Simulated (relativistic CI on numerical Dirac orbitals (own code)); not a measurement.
Method of calculation: Dirac-Coulomb-Breit CI, orbitals from a KLI potential per configuration, a model potential for QED, unscaled Slater integrals (own radial code, finite nucleus).

The strongest absorption lines from the ground level of an ion, among the configurations computed and to levels below about 1490 eV (vacuum wavelength in Å, gf): 11.811 (0.77), 18.040 (0.0074), 18.104 (0.0075), 22.628 (0.87), 23.015 (1.2), 23.293 (0.32), 24.931 (0.0093), 35.828 (0.014).

(1) Which ion is it?
A. Th⁶⁹⁺
B. At⁶²⁺
C. At⁶⁴⁺
D. Hg⁵⁹⁺

Answers

(1) C. At⁶⁴⁺ has 21 electrons and the ground level 3s2 3p6 3d3 2D_3/2; the strongest line goes to 3s2 3p5 3d4 2F°_5/2. The pattern of lines fixes the number of electrons, and along that sequence the line energies rise steadily with the charge (about as its square where n changes within one kind of shell, about linearly where n is kept but much faster in heavy ions where fine structure, which grows about as Z⁴, sets the gap, and irregularly where shells cross), which fixes Z. Configurations outside the model, such as inner-shell arrays, can give stronger lines. At this charge energies of transitions that change n are usually good to better than 1 %, and those within a shell (Δn = 0) to a few per cent.

LS names give the leading component of a level, which can be under half, so a name can repeat, a term be missing and a line seem to break the LS rules.

Time and hardware: the run behind this took 1.8 s on one thread of Intel Xeon Platinum 8375C (Ice Lake). The host was shared, so the time is rough.
